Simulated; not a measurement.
Input:

Input:
```yaml
crystal:
  periodic: [false, false, false]
  atoms:
    - {symbol: Li, position_ang: [-0.00000000, -0.00000000, -3.55343741]}
    - {symbol: Cs, position_ang: [0.00000000, 0.00000000, 0.19382386]}
basis:
  gaussian:
    orbitals: def2-TZVP
hamiltonian:
  xc: {name: PBE0}
relax: {f_tol: 0.003, max_steps: 100}
```

**Question.** What final total energy does it print?

**Answer.** -27.62930 Eh (PBE0/def2-TZVP). The basis has 43 functions.
